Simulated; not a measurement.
Reactions of CH$_{6}$BFSSi, SMILES `CSB(F)[SiH3]`.

Calculated with an electronic-structure code (gas phase, PBE0-D4/def2-TZVP geometries, no zero-point term in ΔE). CCSD(T)/CBS adds triple-zeta CCSD(T) − MP2 to the extrapolated MP2 energy (def2 sets, frozen cores). This one scheme is used for every species. DFT in def2-TZVPP. B3LYP here is the variant with VWN-RPA as its local correlation; programs differ in this. Elements past krypton have def2 core potentials. For Ge, I, Se outer-core shells are correlated without core-valence functions, which leaves a few kJ/mol of doubt a bond. Scalar relativity is left out up to krypton. One conformer a species, not always the lowest.

```json
{"reaction": "`CSB(F)[SiH3]` + H–F → `CSB(F)F` + SiH₄", "CCSD(T)/CBS(def2) (kJ/mol)": "?"}
{"reaction": "`CSB(F)[SiH3]` + H₂Se → `FB([SiH3])[SeH]` + CH₃SH", "CCSD(T)/CBS(def2) (kJ/mol)": "10"}
{"reaction": "`CSB(F)[SiH3]` → `BCS[SiH2]F`", "CCSD(T)/CBS(def2) (kJ/mol)": "?"}
{"reaction": "`CSB(F)[SiH3]` + NH₃ → `CSB(N)F` + SiH₄", "CCSD(T)/CBS(def2) (kJ/mol)": "-124"}
{"reaction": "`CSB(F)[SiH3]` + `C[O][Ge][F]` → `FB(F)[SiH3]` + `C[O][Ge][S]C`", "CCSD(T)/CBS(def2) (kJ/mol)": "-41"}
{"reaction": "`CSB(F)[SiH3]` + `OI` → `[SiH3]I` + `CSB(O)F`", "CCSD(T)/CBS(def2) (kJ/mol)": "?"}
{"reaction": "`CSB(F)[SiH3]` + `B[CH](Cl)[GeH3]` → `CSB(F)Cl` + `B[CH]([SiH3])[GeH3]`", "CCSD(T)/CBS(def2) (kJ/mol)": "-191"}
{"reaction": "`CSB(F)[SiH3]` + NH₃ → `NB(F)[SiH3]` + CH₃SH", "CCSD(T)/CBS(def2) (kJ/mol)": "-46"}
{"reaction": "`CSB(F)[SiH3]` + H₂O → `OB(F)[SiH3]` + CH₃SH", "CCSD(T)/CBS(def2) (kJ/mol)": "-58"}
{"reaction": "`CSB(F)[SiH3]` → `BSC(F)[SiH3]`", "CCSD(T)/CBS(def2) (kJ/mol)": "213"}
```

Fill in the missing values. (An estimate is asked.)

The program gave: `CSB(F)[SiH3]` + H–F → `CSB(F)F` + SiH₄: -156.2 kJ/mol; `CSB(F)[SiH3]` → `BCS[SiH2]F`: +9.4 kJ/mol; `CSB(F)[SiH3]` + `OI` → `[SiH3]I` + `CSB(O)F`: -378.4 kJ/mol.

Largest T1 diagnostic: 0.015, for `C[O][Ge][F]`.

Wall-clock times of runs on species here (2 to 13 atoms): PBE0-D4/def2-TZVPP single point (23 runs), 0.15 to 5.5 s each on 2 to 4 threads; CCSD(T)/def2-TZVPP single point (23 runs), 0.25 s to 4.6 min each on 2 to 4 threads, plus one NVIDIA H100 GPU for one of the runs. They ran on various AMD EPYC, Arm Neoverse and Intel Xeon processors (where recorded). Some hosts and some GPUs were shared, and the program was a development build.
